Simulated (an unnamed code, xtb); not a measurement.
PBE against PBE0 for C2H6ClSi (SMILES C[Si](C)Cl), multiplicity 2. Each level is taken at its own relaxed geometries (xtb for GFN2-xTB; the unnamed code for the rest; where no basis is named, def2-TZVP; DFT functionals carry a dispersion term only where D3 is named).

The structure compared is the lowest at PBE0 among those that both levels reach and that pass the checks made (modes over 15 cm⁻¹, clear bonding, no singlet with degenerate open orbitals and, where defined, T1 under 0.022 for singlets or 0.03 for open shells and <S²> within 0.1 of the pure value). Its geometry at PBE:

```xyz
10

C     -1.4556    -0.6211     0.1148
Si     0.0053     0.3557     0.7951
C      1.5637     0.1229    -0.2386
Cl    -0.4979     2.3870     0.7661
H     -2.3596    -0.4443     0.7126
H     -1.2311    -1.6979     0.1317
H     -1.6620    -0.3218    -0.9256
H      1.3790     0.4323    -1.2799
H      2.3934     0.7221     0.1593
H      1.8645    -0.9352    -0.2355
```
Charge 0, spin multiplicity 2.

```
quantity                               GFN2-xTB    PBE  PBE0
-------------------------------------  --------  -----  ----
mean Cl–Si bond (Å)                       2.058  2.093     ?
mean C–H bond (Å)                         1.087  1.100     ?
mean C–Si bond (Å)                        1.906  1.884     ?
highest mode (cm⁻¹)                        3054   3068     ?
harmonic zero-point energy (kcal/mol)     46.77  45.57     ?
```

Estimate the withheld PBE0 values from the levels shown.


- mean Cl–Si bond (Å), PBE0: 2.075
- mean C–H bond (Å), PBE0: 1.093
- mean C–Si bond (Å), PBE0: 1.871
- highest mode (cm⁻¹), PBE0: 3149
- harmonic zero-point energy (kcal/mol), PBE0: 46.93

PBE − PBE0: mean Cl–Si bond (Å) +0.017; mean C–H bond (Å) +0.007; mean C–Si bond (Å) +0.014; highest mode (cm⁻¹) -81; harmonic zero-point energy (kcal/mol) -1.36.

The ab initio and DFT runs are unrestricted. Only some starts were tried; other isomers or loose complexes may lie lower. Modes are matched by rank, not by symmetry. 

PBE0 is itself an approximate functional, so these are differences between two approximations. Differences are taken before rounding.
Like structures have the same bonds, angles within 12° and torsions within 30°; open shells and d-metal species must also agree within 0.045 Å and 12 % in the top mode, and such a diatomic may not be both longer by over 0.015 Å and stiffer by over 3 % at one level, to screen out the grossest mismatches of electronic state.
GFN2-xTB: This xTB method has no spin polarisation; the multiplicity only sets the occupations.
Bonds are judged by distance (1.2 times the sum of covalent radii, 1.32 for bridging hydrogen, 1.5 where pieces are held stiffly; atoms across a flat four-ring of two O, N, S or halogen bridges, and doubly bridged s-block atoms, are not joined).
